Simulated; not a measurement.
All-electron atom: Kr2+ in [Ar] 3d10 4s2 4p4.

Calculated with a radial shooting solver on a logarithmic mesh with Libxc functionals: Dirac Kohn-Sham, HCTH/407, spin-unpolarised, spherical densities, finite nucleus; open shells fill j = l - 1/2 first; Fermi nuclear charge, rms radius 4.1884 fm.

Energy parts (eV):
part                       energy
total                  -75943.147
kinetic                 77978.590
electron-nucleus      -182649.325
Hartree                 31388.643
exchange-correlation    -2661.056

Orbitals (lengths in bohr, moments of r in powers of bohr):
orbital  occ.  eigenvalue (eV)     <r^2>      <r>   <1/r>
1s1/2       2        -14173.50  0.002321  0.04151   36.74
2s1/2       2        -1892.136   0.03965   0.1832   8.228
2p1/2       2        -1714.005   0.03036   0.1573   8.199
2p3/2       4        -1660.153   0.03179   0.1613   7.914
3s1/2       2        -290.8704    0.3223   0.5294   2.717
3p1/2       2        -227.6736    0.3314   0.5321   2.604
3p3/2       4        -219.7211    0.3443   0.5425   2.536
3d3/2       4        -109.2901    0.3717   0.5497   2.294
3d5/2       6        -107.9704    0.3768   0.5535   2.276
4s1/2       2         -46.3598     2.544    1.497  0.8916
4p1/2       2         -31.7756     3.356    1.710  0.7713
4p3/2       2         -30.9664     3.476    1.741  0.7556
5s1/2       0         -12.7283     15.31    3.702  0.3499
4d3/2       0         -12.3338     8.574    2.708  0.4759
4d5/2       0         -12.2774     8.648    2.720  0.4735

The highest occupied level is 4p3/2 at -30.966 eV. Summed over all electrons, <r^2> = 25.46 bohr^2, which gives a Langevin (diamagnetic) susceptibility term of -20.2 x 10^-6 cm^3/mol.

Cost: the calculation behind this took 0.11 s on one thread (processor not recorded).
